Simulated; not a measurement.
`C#[C][Hf]([OH])([F])[F]` + HBr → `[OH][Hf]([F])([F])[Br]` + `C#C` at 700 K and 1 bar (ligand exchange at the Hf–C bond).

Gas-phase electronic energies from the program, PBE0-D4/def2-TZVP geometries. CCSD(T)/CBS adds triple-zeta CCSD(T) − MP2 to the extrapolated MP2 energy (def2 sets, frozen cores). This one scheme is used for every species. def2 core potentials past Kr. For Br, Hf outer-core shells are correlated without core-valence functions, which leaves a few kJ/mol of doubt a bond. Scalar relativity is left out up to krypton. Each species was taken in one conformer, which may not be the lowest.

| species | CCSD(T)/CBS energy (Eh) | H − E (kJ/mol) | S (J/(mol·K)) |
| --- | --- | --- | --- |
| `C#[C][Hf]([OH])([F])[F]` | -400.15295 | 174.1 | 520.2 |
| HBr | -2573.91920 | 36.5 | 223.7 |
| `[OH][Hf]([F])([F])[Br]` | -2896.89429 | 114.7 | 485.5 |
| `C#C` | -77.22717 | 102.1 | 244.4 |

H − E and S are ideal-gas, rigid-rotor, harmonic terms from PBE0-D4/def2-TZVP, for one conformer and one mirror image of each species. 1 Eh = 2625.50 kJ/mol, R = 8.31446 J/(mol·K).

**Question.** By hand: ΔE, ΔH, ΔS and ΔG.

**Answer.** ΔE = (-2896.89429) + (-77.22717) − (-400.15295) − (-2573.91920) = -0.04931 Eh = -129.5 kJ/mol. Δ(H − E) = 114.7 + 102.1 − 174.1 − 36.5 = 6.2, so ΔH = -123.3 kJ/mol. ΔS = 485.5 + 244.4 − 520.2 − 223.7 = -14.0 J/(mol·K). ΔG = -123.3 − 700 × (-14.0)/1000 = -113.5 kJ/mol.

**Question.** By hand: the equilibrium constant, and the temperature at which ΔG would vanish if ΔH and ΔS stayed fixed.

**Answer.** log₁₀ K = −ΔG/(RT ln 10) = 8.5. ΔG = 0 at ΔH/ΔS = 8807 K, far beyond where these terms or the molecules hold.

The number of gas molecules stays the same, so ΔS is small and ΔH decides. A doubt of 5 kJ/mol in ΔE shifts log₁₀ K by 0.4 here. Other conformers and mirror images would add mixing entropy, several J/(mol·K) or more a flexible species. These are equilibria of isolated gas molecules and say nothing of rates. Largest T1 diagnostic: 0.016 (customary marks: 0.02 for closed shells, 0.045 for open ones).

Wall-clock times of runs on species here (2 to 8 atoms): PBE0-D4/def2-TZVP relaxation (4 runs), 2.4 to 40 s each; PBE0-D4/def2-TZVP vibrational analysis (4 runs), 3.5 s to 1.8 min each. They ran on 2 to 4 threads of AMD EPYC 7R13 or Arm Neoverse V2 (where recorded). Some hosts were shared, and the program was a development build.
